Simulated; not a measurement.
Species: Fr34+. Configuration: [Kr] 4d10 4f7. Method: Dirac Kohn-Sham, exchange-only PBE, spin-unpolarised, spherical densities, finite nucleus; open shells fill j = l - 1/2 first; Fermi nuclear charge, rms radius 5.6951 fm; computed with a radial shooting solver on a logarithmic mesh with Libxc functionals.

X-ray form factor f0, the Fourier transform of the density (f0(0) = 53):

sin(theta)/lambda (1/angstrom)  f0 (electrons)
0.05                                    52.924
0.1                                     52.696
0.15                                    52.321
0.2                                     51.801
0.25                                    51.145
0.3                                     50.360
0.4                                     48.445
0.5                                     46.145
0.6                                     43.563
0.8                                     37.976
1                                       32.458
1.25                                    26.473
1.5                                     21.918
2                                       16.544

The calculation behind this took 0.13 s (wall time) on one thread (processor not recorded).
